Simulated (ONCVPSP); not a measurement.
# PBE ONCV dataset for Md, scalar-relativistic all-electron reference.

mendelevium (Md), optimised norm-conserving Vanderbilt (ONCV), made with ONCVPSP 4.0.1 (PBE, scalar-relativistic). Core [Xe] 4f14 5d10, reference 5f13 6s2 6p6 7s1 (charge +1). Waves: 6s+7s: rc 1.85 bohr, ncon 4, nbas 7, qcut 7.6 1/bohr, 2 projectors; 6p: rc 2.25 bohr, ncon 3, nbas 7, qcut 6.7 1/bohr, 3 projectors, debl 2.1 Ha; d scattering state at 0.28 Ha: rc 1.85 bohr, ncon 3, nbas 6, qcut 4.8 1/bohr, 2 projectors, debl 3 Ha; 5f: rc 1.25 bohr, ncon 3, nbas 8, qcut 15.5 1/bohr, 1 projector. Local part: polynomial inside 1.25 bohr (lpopt 5, dvloc0 6 Ha). Core correction: Teter function, fcfact 2.25, rcfact 1.55.

In the d channel the program set the typed energies aside and used 0.050, 3.050 Ha.

Task: Estimate the cutoffs (Ha) at which the residual kinetic energy of the hardest occupied pseudo-wave falls to 1 and 0.1 mHa per electron.

Result: 80 Ha and 91 Ha.

Task: Does the potential have ghost states?

Result: No bound ghost flagged; GHOST(+) flagged for s at 100.5 eV, p at 281.8 eV.

Task: Which valence shell sets the plane-wave cutoff?

Result: 5f: 80 Ha for 1 mHa per electron, against 19 Ha for 6s.

Task: Tests: 5f13 6s2 6p6 7s2; 5f13 6s2 6p6 7s0; 5f12 6s2 6p6 7s0; 5f12 6s2 6p6 7s2. Which has the largest error in its energy relative to the reference configuration, and how large is it?

Result: 5f12 6s2 6p6 7s2, with +53 meV (all-electron minus pseudo) on +4.94 eV.

Cost: the ONCVPSP run behind this took 5.7 s (wall time) on one thread (processor not recorded).
